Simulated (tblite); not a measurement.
Species: C5H11BO.
Bonds: C1–O2, O2–C3, C3–B4, B4–C5, C5–C6, C6–C7, C5–C7. Hydrogens: H8, H9, H10 on C1; H11, H12 on C3; H13 on B4; H14 on C5; H15, H16 on C6; H17, H18 on C7.

Computed with GFN2-xTB (tblite), gas phase: L-BFGS steps from a force-field or distance-geometry start until the largest atomic force falls under 0.01 eV/Å.

Step 75: E = -586.6797 eV
```
atom  x, y, z in Å  |  force x, y, z in eV/Å
C1      2.6251    0.4688   -0.2077    0.062  -0.016   0.019
O2      1.2408    0.3253   -0.3501   -0.021   0.046   0.005
C3      0.8701   -1.0053   -0.6794    0.024  -0.010   0.017
B4     -0.6623   -1.3734   -0.5293    0.080  -0.013  -0.038
C5     -1.8001   -0.3869   -0.2455    0.087  -0.003   0.087
C6     -1.8148    1.0341   -0.7791    0.027   0.229  -0.003
C7     -1.6269    0.8280    0.6700   -0.025  -0.120  -0.067
H8      2.9700   -0.0315    0.7074    0.083  -0.007   0.006
H9      3.1625    0.0349   -1.0617    0.013   0.070  -0.016
H10     2.8498    1.5332   -0.1414   -0.061  -0.020   0.001
H11     1.2048   -1.2049   -1.7155   -0.071  -0.098   0.026
H12     1.4484   -1.7128   -0.0580   -0.003   0.080   0.024
H13    -0.9011   -2.5164   -0.6374   -0.030  -0.026  -0.065
H14    -2.7905   -0.8260   -0.1910   -0.090   0.040   0.060
H15    -0.9562    1.3810   -1.3307    0.021  -0.101  -0.059
H16    -2.7565    1.4081   -1.1498   -0.056   0.004   0.006
H17    -0.6415    1.0177    1.0621    0.009  -0.087   0.020
H18    -2.4305    1.0323    1.3604   -0.049   0.032  -0.023
```

Step 76: E = -586.6842 eV
```
atom  x, y, z in Å  |  force x, y, z in eV/Å
C1      2.6162    0.4718   -0.2104    0.057   0.023   0.006
O2      1.2324    0.3232   -0.3507   -0.028   0.071  -0.009
C3      0.8657   -1.0077   -0.6819    0.067  -0.024   0.030
B4     -0.6664   -1.3767   -0.5303    0.104  -0.030  -0.023
C5     -1.7993   -0.3865   -0.2373    0.084  -0.013   0.071
C6     -1.8006    1.0336   -0.7780    0.028   0.167   0.002
C7     -1.6255    0.8321    0.6736   -0.026  -0.156  -0.077
H8      2.9669   -0.0396    0.6970    0.088  -0.010  -0.034
H9      3.1506    0.0598   -1.0775    0.025   0.041   0.018
H10     2.8343    1.5370   -0.1289   -0.066  -0.028   0.010
H11     1.2118   -1.2130   -1.7140   -0.101  -0.069   0.034
H12     1.4459   -1.7086   -0.0549   -0.022   0.044   0.036
H13    -0.9044   -2.5208   -0.6420   -0.039   0.009  -0.064
H14    -2.7905   -0.8246   -0.1856   -0.096   0.065   0.058
H15    -0.9322    1.3623   -1.3267   -0.015  -0.074  -0.042
H16    -2.7377    1.4092   -1.1599   -0.031   0.018   0.013
H17    -0.6412    1.0114    1.0743   -0.010  -0.065   0.014
H18    -2.4348    1.0432    1.3566   -0.019   0.030  -0.043
```

Step 77: E = -586.6893 eV
```
atom  x, y, z in Å  |  force x, y, z in eV/Å
C1      2.6070    0.4750   -0.2129    0.036   0.059  -0.038
O2      1.2235    0.3222   -0.3534   -0.008   0.082  -0.018
C3      0.8616   -1.0094   -0.6835    0.086  -0.036   0.047
B4     -0.6691   -1.3807   -0.5337    0.070   0.029   0.005
C5     -1.7980   -0.3867   -0.2274    0.029  -0.050   0.006
C6     -1.7875    1.0350   -0.7761    0.074   0.017  -0.018
C7     -1.6226    0.8342    0.6757   -0.037  -0.130  -0.005
H8      2.9658   -0.0474    0.6849    0.079  -0.032  -0.057
H9      3.1383    0.0887   -1.0938    0.042   0.003   0.048
H10     2.8176    1.5392   -0.1138   -0.061   0.013   0.021
H11     1.2191   -1.2276   -1.7091   -0.109  -0.025   0.028
H12     1.4391   -1.7012   -0.0460   -0.016  -0.013   0.063
H13    -0.9052   -2.5231   -0.6557   -0.060  -0.002  -0.064
H14    -2.7922   -0.8215   -0.1772   -0.057   0.088   0.048
H15    -0.9088    1.3377   -1.3245   -0.063  -0.019  -0.026
H16    -2.7202    1.4115   -1.1664   -0.019   0.038   0.005
H17    -0.6405    1.0033    1.0851   -0.002  -0.037   0.014
H18    -2.4368    1.0571    1.3513    0.016   0.014  -0.061
```

Step 78: E = -586.6924 eV
```
atom  x, y, z in Å  |  force x, y, z in eV/Å
C1      2.6022    0.4774   -0.2149    0.023   0.077  -0.030
O2      1.2194    0.3215   -0.3572    0.010   0.071  -0.018
C3      0.8609   -1.0117   -0.6834    0.064  -0.013   0.060
B4     -0.6689   -1.3819   -0.5362    0.022   0.053   0.029
C5     -1.7970   -0.3880   -0.2225   -0.021  -0.024  -0.033
C6     -1.7804    1.0360   -0.7757    0.013  -0.092   0.010
C7     -1.6215    0.8328    0.6765    0.018  -0.068   0.022
H8      2.9667   -0.0522    0.6766    0.059  -0.037  -0.059
H9      3.1332    0.1050   -1.1005    0.064  -0.014   0.026
H10     2.8061    1.5410   -0.1037   -0.046   0.037   0.022
H11     1.2202   -1.2390   -1.7055   -0.087  -0.002   0.007
H12     1.4359   -1.6975   -0.0395   -0.002  -0.046   0.082
H13    -0.9038   -2.5222   -0.6657   -0.078  -0.037  -0.065
H14    -2.7943   -0.8175   -0.1696   -0.026   0.074   0.024
H15    -0.8983    1.3238   -1.3238   -0.040   0.027  -0.042
H16    -2.7121    1.4150   -1.1695    0.027   0.024   0.018
H17    -0.6402    0.9982    1.0909   -0.014  -0.028   0.006
H18    -2.4370    1.0655    1.3472    0.013  -0.003  -0.056
```

Problem. Estimate the geometry and energy of step 79. (The exact step hangs on the optimiser's Hessian estimate; all steps are aligned on step 78, rigid shifts and turns removed.)

Solution. E = -586.6955 eV, largest force 0.164 eV/Å
```
atom  x, y, z in Å  |  force x, y, z in eV/Å
C1      2.5992    0.4809   -0.2168    0.012   0.057  -0.038
O2      1.2165    0.3227   -0.3613    0.044   0.043  -0.016
C3      0.8606   -1.0129   -0.6798    0.017   0.005   0.052
B4     -0.6682   -1.3840   -0.5380   -0.049   0.098   0.050
C5     -1.7969   -0.3900   -0.2207   -0.066  -0.035  -0.056
C6     -1.7754    1.0359   -0.7749    0.017  -0.163  -0.014
C7     -1.6182    0.8289    0.6755    0.014   0.006   0.077
H8      2.9681   -0.0562    0.6682    0.042  -0.042  -0.054
H9      3.1318    0.1200   -1.1061    0.062  -0.015   0.020
H10     2.7976    1.5429   -0.0934   -0.032   0.077   0.018
H11     1.2159   -1.2507   -1.7000   -0.043   0.018  -0.004
H12     1.4317   -1.6941   -0.0298    0.027  -0.065   0.094
H13    -0.9014   -2.5218   -0.6776   -0.090  -0.071  -0.063
H14    -2.7982   -0.8113   -0.1638    0.012   0.043  -0.002
H15    -0.8923    1.3130   -1.3247   -0.025   0.059  -0.057
H16    -2.7061    1.4182   -1.1661    0.019   0.029  -0.002
H17    -0.6388    0.9918    1.0918    0.029  -0.018   0.027
H18    -2.4347    1.0730    1.3410    0.012  -0.027  -0.034
```

The energy changes by -0.0032 eV. The first-order estimate −F·Δx gives -0.0045 eV and the mean of the old and new forces, exact on a quadratic surface, -0.0032 eV. The step makes an angle of 69° with the force vector and moves no atom by more than 0.016 Å.

The cost below is that of the whole relaxation. On one thread, Arm Neoverse V2 (aarch64), shared host with 192 logical CPUs at a one-minute load of 358, this took 0.59 s.
